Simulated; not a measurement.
Values are calculated unless marked as measured or tabulated.
Charge is removed step by step from the 5d5/2 level of neutral tennessine, starting from [Xe] 4f14 5d(3/2: 4, 5/2: 6) 5f14 6s2 6p6 6d10 7s2 7p5. Code: a radial shooting solver on a logarithmic mesh with Libxc functionals. Model: Dirac Kohn-Sham, BLYP, spin-unpolarised, spherical densities, point nucleus; open shells fill j = l - 1/2 first.

removed (e)  E - E(0) (eV)  eigenvalue (eV)  E minus straight line (eV)
0                    0.000          -349.09                       0.000
0.125               43.809          -351.86                      -1.249
0.25                87.967          -354.67                      -2.150
0.375               132.48          -357.51                      -2.697
0.5                 177.35          -360.39                      -2.887
0.625               222.58          -363.29                      -2.716
0.75                268.17          -366.22                      -2.180
0.875               314.13          -369.18                      -1.276
1                   360.47          -372.17                       0.000

Removing the whole electron costs 360.47 eV by Delta-SCF, against 349.09 eV from minus the eigenvalue at the starting occupation. Slater's transition state (half an electron removed) gives 360.39 eV. Integrating minus the eigenvalue over the occupation (Janak's theorem) gives 360.47 eV. The mean slope of the eigenvalue, de/dn, is 23.1 eV per electron.

Run times: 9 timed runs behind this took 0.22 to 0.23 s of wall time each (median 0.22 s), on one thread of Arm Neoverse V2. The hosts were shared with other jobs, which can slow a run.
